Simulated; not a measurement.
Values are calculated unless marked as measured or tabulated.
Correlation energies from several functionals, in hartree. Species: Ca2+ [Ar]; Ba+ [Xe] 6s1; Cu+ [Ar] 3d10; Yb+ [Xe] 4f14 6s1; As3+ [Ar] 3d10 4s2. Code: a radial shooting solver on a logarithmic mesh with Libxc functionals. Model: non-relativistic Kohn-Sham, PBE, spin-polarised, spherical densities, point nucleus. Every spin shell is full or empty, so the densities are truly spherical. Functionals are evaluated on that one density, not self-consistently.

functional,Ca2+,Ba+,Cu+,Yb+,As3+
PW92,-1.5128,-5.3203,-2.5138,-7.0709,-2.8167
PZ,-1.5100,-5.3209,-2.5092,-7.0740,-2.8135
Chachiyo,-1.4869,-5.2529,-2.4748,-6.9899,-2.7766
PBEsol,-0.85854,-3.3757,-1.5187,-4.6075,-1.6920
P86,-0.84273,-3.3917,-1.5020,-4.6211,-1.6812
PW91,-0.81191,-3.2262,-1.4399,-4.4114,-1.6085
AM05,-1.3773,-4.9644,-2.3143,-6.6431,-2.5990
TPSS,-0.74492,-2.9867,-1.3293,-4.1023,-1.4806
revTPSS,-0.76067,-3.0214,-1.3502,-4.1391,-1.5019
r2SCAN,-0.73168,-3.0069,-1.3474,-4.1865,-1.4996
B95,-0.87940,-3.6661,-1.5851,-5.0918,-1.7979
Tao-Mo,-0.68637,-2.8890,-1.2637,-4.0067,-1.4122

Run times: 5 timed runs behind this took 0.2 to 0.44 s of wall time each (median 0.27 s), on one thread (processor not recorded).
